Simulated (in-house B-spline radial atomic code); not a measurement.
Radial electron density of the californium ion Cf⁷⁺, [Rn] 5f5. Method: Dirac-Hartree-Fock, average of configuration, Fermi nucleus of rms radius 5.84348 fm. Calculated with a radial B-spline atomic code at the basis-set limit.

Columns: r (bohr), 4πr²n(r) (electrons per bohr), bar.

```
0.000253    5.071 #
0.000314    6.944 ##
 0.00039    9.432 ##
0.000484     12.7 ###
  0.0006    16.93 ####
0.000745    22.45 #####
0.000925    29.49 #######
 0.00115    38.43 #########
 0.00142     49.1 ###########
 0.00177    62.53 ##############
 0.00219    77.68 ##################
 0.00272    94.91 ######################
 0.00338    113.1 ##########################
 0.00419    130.6 ##############################
  0.0052    145.4 #################################
 0.00645    155.2 ####################################
   0.008      158 ####################################
 0.00993    153.6 ###################################
  0.0123    144.9 #################################
  0.0153    137.7 ################################
   0.019    139.8 ################################
  0.0235    154.5 ###################################
  0.0292      177 #########################################
  0.0363    192.1 ############################################
   0.045    186.7 ###########################################
  0.0558    166.5 ######################################
  0.0693    156.8 ####################################
   0.086    173.2 ########################################
   0.107    190.1 ############################################
   0.132    171.1 #######################################
   0.164    131.2 ##############################
   0.204    123.5 ############################
   0.253    140.6 ################################
   0.314      125 #############################
   0.389    79.61 ##################
   0.483    52.31 ############
     0.6    47.34 ###########
   0.744    38.78 #########
   0.923     25.9 ######
    1.15    17.08 ####
    1.42    10.92 ###
    1.76    5.128 #
    2.19    1.454 
    2.72   0.2253 
    3.37  0.01703 
    4.18 0.0005113 
    5.19 4.874e-06
```

On this grid the curve has 4 maxima, near 0.008, 0.0363, 0.107, 0.253 bohr.

The 6p1/2 radial function P(r) = rR(r), positive near the nucleus, with its small component Q(r) (sign convention: Q ≈ (P' + κP/r)/2c):

```tsv
r (bohr)	P	Q
0.000204	0.004218	0.01133
0.000314	0.006437	0.01544
0.000484	0.009436	0.0208
0.000745	0.01365	0.0277
0.00115	0.01987	0.03646
0.00177	0.02922	0.04701
0.00272	0.04363	0.05891
0.00419	0.0661	0.07074
0.00645	0.0999	0.07901
0.00993	0.1461	0.07793
0.0153	0.1951	0.0601
0.0235	0.2104	0.02246
0.0363	0.1224	-0.0241
0.0558	-0.104	-0.04542
0.086	-0.2924	-0.01525
0.132	-0.06334	0.02844
0.204	0.3913	0.0151
0.314	0.04836	-0.02122
0.483	-0.5993	-0.006115
0.744	0.1191	0.01487
1.15	1.042	0.00514
1.76	0.6813	-0.002021
2.72	0.1195	-0.0007585
4.18	0.003974	-3.275e-05
```

Time and hardware: a run of the calculation behind this took 1.8 s on one thread (processor not recorded).
